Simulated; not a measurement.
The lead ion Pb7+, configuration [Xe] 4f14 5d7 (the NIST ground configuration). All-electron calculation, Dirac Kohn-Sham, PBE, spin-unpolarised, spherical densities, point nucleus; open shells fill j = l - 1/2 first. Program: a radial shooting solver on a logarithmic mesh with Libxc functionals.

Unscreened Slater integrals over Kohn-Sham orbitals (hartree). Large and small components are both included.

integral           value
F0(5d5/2,5d5/2)  0.76212
F2(5d5/2,5d5/2)  0.40690
F4(5d5/2,5d5/2)  0.27562
F0(5d5/2,5d3/2)  0.77144
F2(5d5/2,5d3/2)  0.41140
G2(5d5/2,5d3/2)  0.41073
G4(5d5/2,5d3/2)  0.27823
F0(5d5/2,5p3/2)  0.82771
F2(5d5/2,5p3/2)  0.43170
G1(5d5/2,5p3/2)  0.53519
G3(5d5/2,5p3/2)  0.33631
F0(5d5/2,5p1/2)  0.85266
G3(5d5/2,5p1/2)  0.31218
F0(5d3/2,5d3/2)  0.78122
F2(5d3/2,5d3/2)  0.41669
F0(5d3/2,5p3/2)  0.84047
F2(5d3/2,5p3/2)  0.44186
G1(5d3/2,5p3/2)  0.55404
G3(5d3/2,5p3/2)  0.34820
F0(5d3/2,5p1/2)  0.86710
G1(5d3/2,5p1/2)  0.52270
F0(5p3/2,5p3/2)  0.91913
F2(5p3/2,5p3/2)  0.49824
F0(5p3/2,5p1/2)  0.95678
G2(5p3/2,5p1/2)  0.50232
F0(5p1/2,5p1/2)   1.0018

Time and hardware: the calculation behind this took 0.13 s of wall time on one thread (processor not recorded).
